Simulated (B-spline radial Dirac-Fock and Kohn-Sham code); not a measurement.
6p3/2 photoionisation of Es⁷⁺ near threshold

System: the Es⁷⁺ ion, 1s2 2s2 2p6 3s2 3p6 3d10 4s2 4p6 4d10 4f14 5s2 5p6 5d10 5f6 6s2 6p6. The computed 6p3/2 threshold is 115.8 eV; without correlation, outer thresholds are uncertain by 1 to 2 eV. With an open shell the threshold is an average over the terms of the final ion.

Input of the calculation (task.json; shells as n, l, electrons):

```json
{"items": [{
  "Z": 99,
  "q": 7,
  "cfg": [[1, 0, 2], [2, 0, 2], [2, 1, 6], [3, 0, 2], [3, 1, 6], [3, 2, 10], [4, 0, 2], [4, 1, 6], [4, 2, 10], [4, 3, 14], [5, 0, 2], [5, 1, 6], [5, 2, 10], [5, 3, 6], [6, 0, 2], [6, 1, 6]],
  "A": 252,
  "rrms": 5.8505,
  "do": ["binding", "quiet", "photo", "scan"],
  "hv": [55.9, 56.9, 59.4, 87.1, 308.0, 634.0, 784.0, 1470.0, 1850.0, 2550.0, 3660.0, 10600.0, 16200.0, 18500.0, 19000.0, 45300.0, 47500.0, 54400.0, 56600.0, 77200.0, 89300.0, 114000.0, 152000.0]
}]}
```

Command: `python xray_run.py task.json out`

Calculated with a radial B-spline solver, using the independent-particle Dirac-Slater model, thresholds from Dirac-Fock. Interchannel coupling and autoionising resonances are not included, so magnitudes near threshold are approximate.

| kinetic energy (eV) | σ (Mb) | β |
| --- | --- | --- |
| 1.5 | 0.346 | 0.17 |
| 1.9 | 0.343 | 0.16 |
| 2.3 | 0.340 | 0.15 |
| 2.9 | 0.337 | 0.13 |
| 3.7 | 0.332 | 0.12 |
| 4.6 | 0.327 | 0.10 |
| 5.7 | 0.320 | 0.07 |
| 7.2 | 0.312 | 0.04 |
| 9.0 | 0.302 | 0.01 |
| 11.2 | 0.291 | -0.02 |
| 14.0 | 0.279 | -0.06 |
| 17.5 | 0.268 | -0.08 |
| 21.9 | 0.257 | -0.12 |
| 27.4 | 0.241 | -0.20 |
| 34.2 | 0.220 | -0.29 |
| 42.8 | 0.201 | -0.34 |
| 53.5 | 0.180 | -0.40 |
| 66.9 | 0.161 | -0.42 |
| 83.7 | 0.141 | -0.41 |
| 104.7 | 0.121 | -0.37 |
| 130.9 | 0.103 | -0.30 |
| 163.6 | 0.0869 | -0.20 |
| 204.6 | 0.0723 | -0.08 |
| 255.8 | 0.0602 | 0.06 |
| 319.9 | 0.0498 | 0.22 |
| 400.0 | 0.0408 | 0.39 |

The cross section shows no minimum in this range. It is largest at the lowest energy, 0.346 Mb. β ranges from -0.42 (at 66.9 eV) to 0.39.

Run: 12 s of CPU time on 1 thread of Neoverse-N1 (shared host), peak memory 0.44 GiB.
